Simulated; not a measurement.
Trial structure: [C3H7Te]+ (intended: bonds 2 C–C, 7 C–H, 1 C–Te, 1 H–Te), torsions set: C1-C2-C3-H9 = 60 deg, H5-C1-C2-C3 = 120 deg.

```xyz
11

C     -0.8942    -0.8244     0.5152
C      0.0213     0.3219     0.2682
C      0.9086     0.2430    -0.9214
Te     0.5292     1.6463     1.8838
H     -0.6781    -1.2692     1.4888
H     -0.7206    -1.6163    -0.2186
H     -1.9465    -0.5437     0.4879
H     -0.5983     1.3258     0.2489
H      0.3016     0.1577    -1.8269
H      1.4855     1.1654    -1.0358
H      1.5916    -0.6064    -0.8901
```
Charge +1, spin multiplicity 1.

### Question
Where does a relaxation with PBE0/def2-TZVP with def2 ECPs, restricted take it?

### Answer
After 17 energy evaluations the energy has fallen by 22.84 kJ/mol and the intended bonds are there. The end point (Cs): minimum. The set torsions now read 50, 65°.

Final geometry:
Distances (Å): C1–C2 1.489, C1–H5 1.097, C1–H6 1.095, C1–H7 1.088, C2–C3 1.489, C2–Te4 2.066, C2–H8 1.281, C3–H9 1.095, C3–H10 1.088, C3–H11 1.097, Te4–H8 1.900; angles (°): C2–C1–H5 107.4, C2–C1–H6 110.5, C2–C1–H7 113.7, H5–C1–H6 106.2, H5–C1–H7 108.7, H6–C1–H7 110.0, C1–C2–C3 117.9, C1–C2–Te4 120.5, C1–C2–H8 107.5, C3–C2–Te4 120.5, C3–C2–H8 107.5, Te4–C2–H8 64.3, C2–C3–H9 110.5, C2–C3–H10 113.7, C2–C3–H11 107.4, H9–C3–H10 110.0, H9–C3–H11 106.2, H10–C3–H11 108.7, C2–Te4–H8 37.4, C2–H8–Te4 78.4.

Another start of this set ends 131.8 kJ/mol lower at this level (C[C+](C)[TeH]; C1). Bonds are judged by distance (1.2 times the sum of covalent radii, 1.32 for bridging hydrogen, 1.5 where pieces are held stiffly; atoms across a flat four-ring of two O, N, S or halogen bridges, and doubly bridged s-block atoms, are not joined).
